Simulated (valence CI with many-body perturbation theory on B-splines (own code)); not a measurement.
The numbers below are computed, except where a source is named.
**Run record, Pa⁹⁺**

Method: relativistic CI+MBPT: four valence electrons over a frozen Dirac-Fock core [Xe] 4f14 5d10, radial functions for each j: 8 s, 8 p, 9 d, 9 f, 6 g, 3 h, 2 i, with the one-electron correlation potential Σ1 (screened to all orders), the two-electron term Σ2, the three-electron term Σ3, Breit, model QED; selected single and double excitations, second order for the rest, scaled by the run's own slope (own B-spline code, finite nucleus).

Command, and the settings that its task file holds:

```sh
python run_cv.py task.json out
```

```
atom Pa  Z=91  mass_number=231  rms_radius_fm=5.6995
core [Xe] 4f14 5d10
valence 6s2 6p2
avg = 1
basis = L
breit = 1
cap = 40000
capref = 1200
cscale = 1
de = 0.0
dress = 0
eps = 2e-08
extrap = 1
h = 0.27
hh = 1
l2 = 3
lcore = 6
maxit = 60
n2 = 5
natural = 1
nlev = 60
nno = [5, 5, 6, 7, 5, 3, 2]
nroot = 26
nsp = [3, 3, 3, 2, 1, 0, 0]
pt2 = 1
qed = 1
rpa = 1
s1 = 1
s2 = 1
s3 = 1
screen = 1
tol = 2e-05
whole = 1
```

Roughly how long does this run take on one core of Intel(R) Xeon(R) Processor @ 2.30GHz, and how much memory?

7.7 min on 1 thread of Intel(R) Xeon(R) Processor @ 2.30GHz, with other jobs on the host, peak memory 1.4 GiB.

Log. The first blocks belong to the next ion, which gives the ionisation energy. Fields: 2J, parity (1 odd), roots, reference size, generating configurations, candidates as configurations/state functions, variational space P, stored matrix elements, Davidson steps; e2 is the range of second-order energies in hartree. The first line gives the box (bohr), its intervals, the orbitals and the steps of their self-consistent field. Window is the range of levels sought, series limit the energy at which the first omitted orbital would enter, core excitation an estimate of the first excitation out of the core, left out the lowest levels not solved, and shifts from estimates the range by which levels moved from their first estimate, all in cm⁻¹.

```
rmax 12.5 intervals 62 orbitals 82 references ['6s2 6p2', '5f 6s2 6p', '6s 6p3', '5f2 6s2', '6s2 6p 6d'] scf 6 t 2.3
2J=1 par=1 roots 2 ref 26 generators 9 cand 7899/12025 P 1814/2632 nnz 1.1e+06 it 6
2J=1 par=1 roots 2 ref 26 generators 30 cand 15076/23557 P 2920/4251 nnz 2.2e+06 it 5
   second order: generators 51 cand 19283/30596 e2 -0.00004 -0.00001
reference levels 667, estimated 257, window 411380 1/cm; series limit 768377, core excitation 646927
2J=0 par=0 roots 5 ref 28 generators 21 cand 33568/60091 P 5019/8000 nnz 4.1e+06 it 8
2J=0 par=0 roots 5 ref 28 generators 62 cand 81769/195151 P 9274/15658 nnz 1.1e+07 it 8
   second order: generators 130 cand 150433/370479 e2 -0.00017 -0.00004
2J=2 par=0 roots 4 ref 63 generators 16 cand 31445/159275 P 2536/8000 nnz 5.6e+06 it 5
2J=2 par=0 roots 4 ref 63 generators 52 cand 75479/451488 P 7999/29714 nnz 5.6e+07 it 6
   second order: generators 123 cand 144826/936302 e2 -0.00028 -0.00008
2J=4 par=0 roots 9 ref 88 generators 35 cand 43107/343566 P 2468/7998 nnz 6e+06 it 7
2J=4 par=0 roots 9 ref 88 generators 97 cand 111227/1018395 P 8441/39995 nnz 1e+08 it 8
   second order: generators 212 cand 189333/1840069 e2 -0.00051 -0.00016
2J=6 par=0 roots 6 ref 81 generators 23 cand 38051/347334 P 2134/7997 nnz 6.5e+06 it 7
2J=6 par=0 roots 6 ref 81 generators 71 cand 90705/919487 P 7437/39997 nnz 1.1e+08 it 7
   second order: generators 147 cand 156188/1714740 e2 -0.00049 -0.00021
2J=8 par=0 roots 7 ref 67 generators 28 cand 44900/469280 P 2143/7987 nnz 7e+06 it 5
2J=8 par=0 roots 7 ref 67 generators 79 cand 104824/1238794 P 7157/39340 nnz 1.1e+08 it 8
   second order: generators 177 cand 170389/2125765 e2 -0.00116 -0.00031
2J=4 par=1 roots 13 ref 55 generators 31 cand 43324/343755 P 2216/8000 nnz 6.4e+06 it 11
2J=4 par=1 roots 13 ref 55 generators 83 cand 89289/686932 P 8454/39992 nnz 9.5e+07 it 12
   second order: generators 179 cand 162756/1404241 e2 -0.00071 -0.00014
2J=10 par=0 roots 3 ref 41 generators 18 cand 38758/369000 P 1883/8000 nnz 7.4e+06 it 5
2J=10 par=0 roots 3 ref 41 generators 46 cand 83827/889102 P 6682/38100 nnz 1.1e+08 it 7
   second order: generators 92 cand 124206/1398273 e2 -0.00044 -0.00019
2J=2 par=1 roots 9 ref 40 generators 29 cand 49230/246087 P 2916/7991 nnz 5.5e+06 it 8
2J=2 par=1 roots 9 ref 40 generators 75 cand 88822/470107 P 10954/39999 nnz 8.2e+07 it 10
   second order: generators 161 cand 153163/891553 e2 -0.00029 -0.00009
2J=6 par=1 roots 11 ref 56 generators 29 cand 48010/440811 P 2122/7997 nnz 6.5e+06 it 8
...
2J=0 par=1 roots 3 ref 14 generators 43 cand 58675/120087 P 8582/14426 nnz 1.2e+07 it 7
   second order: generators 88 cand 113338/256967 e2 -0.00011 -0.00007
2J=10 par=1 roots 4 ref 33 generators 17 cand 39183/366848 P 1908/7994 nnz 7.1e+06 it 9
2J=10 par=1 roots 4 ref 33 generators 36 cand 57839/564860 P 7118/39240 nnz 1.1e+08 it 10
   second order: generators 85 cand 111767/1225136 e2 -0.00045 -0.00015
2J=12 par=1 roots 2 ref 18 generators 8 cand 20946/180987 P 1950/7998 nnz 6.8e+06 it 5
2J=12 par=1 roots 2 ref 18 generators 27 cand 52566/550130 P 6522/37171 nnz 1.1e+08 it 7
   second order: generators 69 cand 96634/1122343 e2 -0.00031 -0.00024
left out: unestimated 585525, estimated 434190, shifts from estimates -12 to 170
operators 9.2
```

The Davidson iterations converged.

No measured spectrum was set against this ion. As an estimate, levels hold to about 250 cm⁻¹ or 0.2 % of their energy and the worst to 1 %, as in measured heavy ions of charge 2 to 7; those with d or f electrons hold less well. Core correlation moves these levels by up to 18000 cm⁻¹, and in measured spectra 5 to 20 % of such shifts remained as error; rates that hang on mixing are uncertain with them.

- Valence energy: -25.2851 hartree
- Ionisation energy: 138.38 eV (NIST: 137 ± 2.2 eV (theoretical))
- Reference configurations for the orbitals: 6s2 6p2, 5f 6s2 6p, 6s 6p3, 5f2 6s2, 6s2 6p 6d
- Radial orbitals: 82
- Box radius: 12.46 bohr
- Largest variational space: 39999
- Lowest levels: (6s^2 6p1/2^2) J=0 0.0, (6s^2 6p1/2 6p3/2) J=1 86136, (6s^2 6p1/2 6p3/2) J=2 93003, (5f5/2 6s^2 6p1/2) J=3 160520, (5f5/2 6s^2 6p1/2) J=2 168570, (5f7/2 6s^2 6p1/2) J=3 171660, (5f7/2 6s^2 6p1/2) J=4 174220, (6s^2 6p3/2^2) J=2 187560, (6s^2 6p3/2^2) J=0 204020, (6s 6p1/2^2 6p3/2) J=2 243050, (5f5/2 6s^2 6p3/2) J=3 253480, (5f5/2 6s^2 6p3/2) J=4 258770, (5f5/2 6s^2 6p3/2) J=2 261000, (5f7/2 6s^2 6p3/2) J=5 264150 cm⁻¹

Levels are named by their leading jj configuration (3d3/2^4 stands for four electrons in 3d with j = 3/2), which in mixed levels can hold well under half, so a name can repeat and another be missing.
